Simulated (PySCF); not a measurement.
Computed structure and properties of [Gd(MeOH)2]3+

System: [Gd(MeOH)2]3+ (singlet in the valence; each metal's 4f electrons, 7 of them, lie in its core potential, out of spins and levels); start: template (C2). Method: PySCF 2.14.0, RKS BP86, Gd lcecp-1-SVP with ECP53, O def2-SVP, H def2-SVP, C def2-SVP; non-relativistic Hamiltonian with scalar-relativistic core potentials where named; density fitting; no spin-orbit coupling.

Input of the relaxation:

```python
mol = gto.M(atom='''
Gd    -0.07816     0.00000     0.00000
O     -0.07816     0.00000     2.47250
H     -0.47816    -0.69280     3.02250
C      0.49684     0.99590     3.32250
H      1.25874     0.53560     3.95150
H      0.95044     1.78160     2.71830
H     -0.28276     1.42560     3.95150
O     -0.07816    -0.00000    -2.47250
H     -0.47816     0.69280    -3.02250
C      0.49684    -0.99590    -3.32250
H      1.25874    -0.53560    -3.95150
H      0.95044    -1.78160    -2.71830
H     -0.28276    -1.42560    -3.95150''',
    basis={'Gd': 'lcecp-1-SVP', 'O': 'def2-SVP', 'H': 'def2-SVP', 'C': 'def2-SVP'},
    ecp={'Gd': 'lcecp-1-SVP'},
    charge=3, spin=0)
mf = dft.RKS(mol, xc='B88,P86')
mf.grids.atom_grid = (50, 194)  # f atoms: unpruned, at least (60, 302)
mf = mf.density_fit()  # fitting sets: Gd AutoAux, O def2-universal-JKFIT, H def2-universal-JKFIT, C def2-universal-JKFIT
mf.conv_tol = 1e-08; mf.max_cycle = 55
mf.kernel(dm0)  # dm0: converged density of the start geometry
# quasi-Newton relaxation in Cartesian coordinates to a largest gradient under 0.00045 Eh/bohr, steps kept in the point group
```

Run from Python with OMP_NUM_THREADS=2; the lines above give its settings. Where DIIS fails, smearing, a level shift and second-order steps follow.
It took 7.5 min on 2 threads of AMD EPYC 7R43 64-Core Processor (Zen 3), with other jobs on the host, from the converged density of the start.

Course of the relaxation:

```json
{"step": "0", "energy above end (eV)": "1.0613", "largest force component within the symmetry (eV/Å)": "3.328"}
{"step": "1", "energy above end (eV)": "0.6532", "largest force component within the symmetry (eV/Å)": "1.445"}
{"step": "2", "energy above end (eV)": "0.4424", "largest force component within the symmetry (eV/Å)": "0.357"}
{"step": "3", "energy above end (eV)": "0.3780", "largest force component within the symmetry (eV/Å)": "0.369"}
{"step": "4", "energy above end (eV)": "0.3691", "largest force component within the symmetry (eV/Å)": "0.176"}
{"step": "5", "energy above end (eV)": "0.3641", "largest force component within the symmetry (eV/Å)": "0.135"}
{"step": "6", "energy above end (eV)": "0.3599", "largest force component within the symmetry (eV/Å)": "0.073"}
{"step": "7", "energy above end (eV)": "0.3556", "largest force component within the symmetry (eV/Å)": "0.065"}
{"step": "51", "energy above end (eV)": "0.0014", "largest force component within the symmetry (eV/Å)": "0.034"}
{"step": "52", "energy above end (eV)": "0.0007", "largest force component within the symmetry (eV/Å)": "0.025"}
{"step": "53", "energy above end (eV)": "0.0004", "largest force component within the symmetry (eV/Å)": "0.020"}
{"step": "54", "energy above end (eV)": "0.0003", "largest force component within the symmetry (eV/Å)": "0.014"}
{"step": "55", "energy above end (eV)": "0.0000", "largest force component within the symmetry (eV/Å)": "0.025"}
{"step": "56", "energy above end (eV)": "0.0000", "largest force component within the symmetry (eV/Å)": "0.010"}
```
(The steps between are left out.)

Relaxed geometry (C2):

```xyz
13

Gd    1.2139    0.0000    0.0000
O     0.0236    0.4102    1.7923
H    -0.9692    0.3370    1.8516
C     0.4740    0.8735    3.2254
H     0.1051    0.0944    3.9216
H     1.5800    0.9268    3.2076
H     0.0074    1.8662    3.3792
O     0.0236   -0.4102   -1.7923
H    -0.9692   -0.3370   -1.8516
C     0.4740   -0.8735   -3.2254
H     0.1051   -0.0944   -3.9216
H     1.5800   -0.9268   -3.2076
H     0.0074   -1.8662   -3.3792
```

```json
{"contact": "Gd1–O2 (MeOH)", "Å": "2.190"}
{"contact": "Gd1–O8 (MeOH)", "Å": "2.190"}
```

On the finer grid (75, 302):

* HOMO: -21.68 eV
* LUMO: -18.00 eV
* Dipole about the centre of mass: 2.46 D
* Set of Mulliken populations of Gd1 outside the core potential: s 2.11, p 6.10, d 0.80, f 0.04
* D3(BJ) dispersion energy (not in the energies): -0.399 eV

| atom | Mulliken (e) | Löwdin (e) | spin (e) |
| --- | --- | --- | --- |
| Gd1 | 1.95 | 1.71 | 0.00 |
| O2 | -0.41 | -0.04 | 0.00 |
| H3 | 0.34 | 0.20 | 0.00 |
| C4 | 0.02 | 0.19 | 0.00 |
| H5 | 0.20 | 0.10 | 0.00 |
| H6 | 0.16 | 0.08 | 0.00 |
| H7 | 0.20 | 0.10 | 0.00 |
| O8 | -0.41 | -0.04 | 0.00 |
| H9 | 0.34 | 0.20 | 0.00 |
| C10 | 0.02 | 0.19 | 0.00 |
| H11 | 0.20 | 0.10 | 0.00 |
| H12 | 0.16 | 0.08 | 0.00 |
| H13 | 0.20 | 0.10 | 0.00 |

The 4f levels lie in the core potential and are missing. Their spin isn't counted.

On the grid (50, 194), as all that follows. Harmonic modes: a minimum within the noise of the softest modes; lowest 26 cm⁻¹ (negative: unstable), highest 3455 cm⁻¹, zero-point energy 2.740 eV.

Taking off one MeOH (charge 0, singlet; the rest: singlet) in vacuum, both parts rigid, costs 5.09 eV; the small basis without counterpoise inflates it. Parting with an electron moved from the ligand to the metal can be far cheaper, even downhill.

Rigid scan of MeOH along the line from its metal:

```
distance to O2 (Å)  energy (eV)
              1.89        0.895
              1.99        0.339
              2.09        0.073
              2.19        0.000
              2.29        0.054
              2.39        0.188
              2.59        0.574
```

One start shape was tried, so this needn't be the lowest isomer.

An lcecp potential fixes the number of 4f electrons, so in runs with it no electron can move into or out of that shell.
